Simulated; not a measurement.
All-electron atom: neutral francium in [Rn] 7s1 (the NIST ground configuration). Method: Dirac Kohn-Sham, LDA (Slater exchange, Perdew-Wang correlation), spin-unpolarised, spherical densities, point nucleus; speed of light set to 13703.6 atomic units (100 times the physical value, a model run); computed with a radial shooting solver on a logarithmic mesh with Libxc functionals.

Spin-orbit splittings of the eigenvalues, e(l+1/2) - e(l-1/2), with zeta = 2 splitting/(2l+1) and mean radii in bohr:

shell,occ.,splitting (eV),zeta (eV),<r> j=l-1/2,<r> j=l+1/2
2p,6,0.2182,0.1455,0.06156,0.06156
3p,6,0.04859,0.03240,0.1734,0.1734
3d,10,0.01338,0.005350,0.1506,0.1506
4p,6,0.01211,0.008072,0.3952,0.3952
4d,10,0.002998,0.001199,0.3946,0.3946
4f,14,0.0008119,0.0002320,0.3898,0.3898
5p,6,0.002620,0.001747,0.8851,0.8851
5d,10,0.0005005,0.0002002,1.022,1.022
6p,6,0.0003438,0.0002292,2.309,2.309

Run time: the calculation behind this needed 0.24 s of wall time on one thread (processor not recorded).
